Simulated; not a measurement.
Input:

Input:
```yaml
crystal:
  periodic: [false, false, false]
  atoms:
    - {symbol: K, position_ang: [-0.00000000, -0.00000000, -2.27610594]}
    - {symbol: I, position_ang: [0.00000000, 0.00000000, 0.81596251]}
basis:
  gaussian:
    orbitals: def2-TZVP
hamiltonian:
  xc: {name: HF}
relax: {f_tol: 0.003, max_steps: 100}
```

Task: What final total energy does it print?

Result: -895.90878 Eh (HF/def2-TZVP). The basis has 83 functions.
